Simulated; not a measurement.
Starting geometry of a relaxation: [InFCl3]−, start shape: square planar, trans Cl/Cl, Cl/F.

```xyz
5

In     0.0000    -0.0944     0.0000
Cl     2.5606    -0.0944     0.0000
Cl     0.0000     2.4662     0.0000
Cl    -2.5606    -0.0944     0.0000
F      0.0000    -2.1828     0.0000
```
Charge -1, spin multiplicity 1.

Level of theory: PBE-D3(BJ)/def2-TZVPD with def2 ECPs, restricted as run.

After 5 energy evaluations the energy has fallen by 21.66 kJ/mol and the intended bonds are there, in a shape that is square planar, trans Cl/Cl, Cl/F. The end point (C2v): first-order saddle, 79i cm⁻¹. The lowest imaginary mode moves mainly F5, Cl2, Cl4. The symmetry of the start probably held the run here.
Pushed off the saddle, the structure relaxes by a further 97.6 kJ/mol and now the bonds are those of the previous point, in a shape that is tetrahedral (now against before: Cl–In 2.40 against 2.44 Å; sorted bond angles differing by up to 72°). The end point (C3v): minimum.

Final distances In1–Cl2 2.400 Å, In1–Cl3 2.400 Å, In1–Cl4 2.400 Å, In1–F5 2.004 Å; angles at In1 108, 108, 108, 110, 110, 110°.

Bonds are judged by distance (1.2 times the sum of covalent radii, 1.32 for bridging hydrogen, 1.5 where pieces are held stiffly; atoms across a flat four-ring of two O, N, S or halogen bridges, and doubly bridged s-block atoms, are not joined).
